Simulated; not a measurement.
Values are calculated unless marked as measured or tabulated.
Initial-state core-level shifts of neutral hassium when its valence configuration changes from [Rn] 5f14 6d6 7s2. Code: a radial shooting solver on a logarithmic mesh with Libxc functionals. Model: scalar-relativistic Kohn-Sham, LDA (Slater exchange, Perdew-Wang correlation), spin-polarised, spherical densities, finite nucleus; open shells are filled with parallel spins first (spin-orbit coupling, left out, can overturn this in heavy ions); Fermi nuclear charge, rms radius 5.97 fm (estimated from 0.836 A^(1/3) + 0.57 fm). Shifts are changes of the shell-averaged eigenvalues in eV (positive: less bound); the change of the density at the nucleus, which sets a Mossbauer isomer shift, is in e/bohr^3, on a base of 2.807e+07.

valence                2s       2p       3d       6s  density at nucleus
5f14 6d4 7s2 7p2   -7.404   -7.404   -7.371   -7.253                +495
5f14 6d7 7s1       +1.324   +1.326   +1.315   +1.305                -966
5f14 6d5 7s2 7p1   -3.549   -3.549   -3.538   -3.506                +228
5f13.5 6d7 7s1.5   -3.187   -3.186   -3.510   -1.367                -215
5f12 6d8 7s2      -15.875  -15.875  -17.216   -8.141               +1191
5f14 6d8           +2.370   +2.374   +2.354   +2.352               -1929
5f13 6d6 7s2 7p1  -11.641  -11.641  -12.277   -7.827                +838
5f13 6d5 7s2 7p2  -15.363  -15.362  -15.981  -11.422               +1090
5f13 6d7 7s2       -7.861   -7.861   -8.509   -4.121                +592

Timing: 10 timed runs behind this took 0.45 to 0.48 s of wall time each (median 0.46 s), on one thread (processor not recorded).
